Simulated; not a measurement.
Reactions of GeH4O2Si, SMILES `[OH][Ge][O][SiH3]`.

Calculated with an electronic-structure code (gas phase, PBE0-D4/def2-TZVP geometries, no zero-point term in ΔE). CCSD(T)/CBS adds triple-zeta CCSD(T) − MP2 to the extrapolated MP2 energy (def2 sets, frozen cores). This one scheme is used for every species. DFT in def2-TZVPP. For Ge outer-core shells are correlated without core-valence functions, which leaves a few kJ/mol of doubt a bond. Scalar relativity is left out up to krypton. Each species was taken in one conformer, which may not be the lowest.

```tsv
reaction	CCSD/CBS(def2) (kcal/mol)	B2PLYP (kcal/mol)	CCSD(T)/CBS(def2) (kcal/mol)
`[OH][Ge][O][SiH3]` + `F[SiH]([SiH3])S` → `[SiH3][O][GeH]` + `O[Si](F)([SiH3])S`	1.8	3.2	2.5
`[OH][Ge][O][SiH3]` + H–F → `[OH][Ge][F]` + silanol	-4.0	-5.8	-3.6
`[OH][Ge][O][SiH3]` + `B[SiH2][SiH3]` → `[OH][GeH]` + `B[SiH]([SiH3])O[SiH3]`	8.0	9.7	8.8
`[OH][Ge][O][SiH3]` + `CC(N)S` → `NC(S)C[SiH3]` + `[OH][Ge][OH]`	27.3	28.1	26.5
`[OH][Ge][O][SiH3]` + `S[CH2][GeH3]` → `[SiH3]S[CH2][GeH3]` + `[OH][Ge][OH]`	12.9	13.3	12.1
`[OH][Ge][O][SiH3]` + `CSBCl` → `C[S][Ge][OH]` + `[SiH3]OBCl`	-10.8	-10.1	-10.6
```

Largest T1 diagnostic: 0.016, for `[OH][GeH]`.

Wall-clock times of runs on species here (2 to 14 atoms): PBE0-D4/def2-TZVPP single point (18 runs), 0.15 to 7.5 s each; PBE0-D4/def2-TZVP vibrational analysis (15 runs), 1.2 s to 3.6 min each. They ran on 2 to 4 threads of various AMD EPYC, Arm Neoverse and Intel Xeon processors (where recorded). Some hosts were shared with other jobs. The program was a development build.
